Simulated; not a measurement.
Reactions of C3H10Si2 (`[SiH3]C=CC[SiH3]`).

Calculated with an electronic-structure code (gas phase, PBE0-D4/def2-TZVP geometries, no zero-point term in ΔE). CCSD(T)/CBS adds triple-zeta CCSD(T) − MP2 to the extrapolated MP2 energy (def2 sets, frozen cores). This one scheme is used for every species. Double bonds are as drawn, so ΔE can hold a change between cis and trans. Functionals use def2-TZVPP. Elements past krypton have def2 core potentials. For In outer-core shells are correlated without core-valence functions, which leaves a few kJ/mol of doubt a bond. One conformer a species, not always the lowest.

```
                                                                                reaction  MP2/CBS(def2) (kJ/mol)  PBE-D4 (kJ/mol)  CCSD/CBS(def2) (kJ/mol)  CCSD(T)/CBS(def2) (kJ/mol)
                                               `[SiH3]/C=C/C[SiH3]` → `[SiH3]C[SiH]1CC1`                     -12              -13                        0                          -1
`[SiH3]/C=C/C[SiH3]` + `[CH3][Al]([OH])[OH]` → `[CH3][Al]([OH])[O][SiH3]` + `C=CC[SiH3]`                    -106              -91                     -111                        -107
                               `[SiH3]/C=C/C[SiH3]` + `NCF` → `FCNC[SiH3]` + `C=C[SiH3]`                      61               57                       54                          55
                                            `[SiH3]/C=C/C[SiH3]` → `CC1([SiH3])C[SiH2]1`                      20               23                       37                          33
                       `[SiH3]/C=C/C[SiH3]` + `CB(C)F` → `CB(F)[SiH3]` + `C/C=C\C[SiH3]`                      83               66                       78                          77
                     `[SiH3]/C=C/C[SiH3]` + `[InH3]` → `[SiH3][CH2][InH2]` + `C=C[SiH3]`                     -33              -16                      -29                         -30
                 `[SiH3]/C=C/C[SiH3]` + `[Cl][InH2]` → `[SiH3][InH2]` + `[SiH3]C/C=C/Cl`                     173              145                      169                         167
                                              `[SiH3]/C=C/C[SiH3]` → `C1C[SiH2][SiH2]C1`                     -91             -101                      -85                         -86
                                    `[SiH3]/C=C/C[SiH3]` + HCl → `[SiH3]/C=C\CCl` + SiH₄                      69               62                       66                          65
                                     `[SiH3]/C=C/C[SiH3]` + H–F → `FC/C=C/[SiH3]` + SiH₄                     100               77                       83                          86
```

Largest T1 diagnostic: 0.014, for `[InH3]`.

Wall times of runs on species here (2 to 15 atoms): PBE-D4/def2-TZVPP single point (23 runs), 0.2 to 4.5 s each; PBE0-D4/def2-TZVPP single point (23 runs), 0.15 to 6 s each; PBE0-D4/def2-TZVP relaxation (23 runs), 0.65 to 96 s each; PBE0-D4/def2-TZVP vibrational analysis (17 runs), 1.2 s to 6.8 min each; CCSD(T)/def2-TZVPP single point (23 runs), 0.25 s to 22 min each. They ran on 2 to 4 threads of various AMD EPYC, Arm Neoverse and Intel Xeon processors (where recorded). Some hosts were shared, so the times are rough. The program was a development build.
